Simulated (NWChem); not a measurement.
```json
[
 {"": "A", "SMILES": "[F][Ca][OH]", "formula": "CaHOF", "geometry optimised at": "PBE-D3(BJ)/def2-SVP"},
 {"": "B", "SMILES": "CC1=CCO1", "formula": "C4H6O", "geometry optimised at": "PBE0/def2-SVP"},
 {"": "C", "SMILES": "C1=NCCO1", "formula": "C3H5NO", "geometry optimised at": "PBE0/def2-SVP"},
 {"": "D", "SMILES": "CB(O)P", "formula": "CH6BOP", "geometry optimised at": "PBE0/def2-SVP"}
]
```

Rank by dipole moment, lowest first, as NWChem gives it at PBE0/pcseg-1. Flexible species stand in one conformer each, which need not be the lowest.

B (1.12 D), C (1.85 D), D (2.63 D), A (3.72 D)
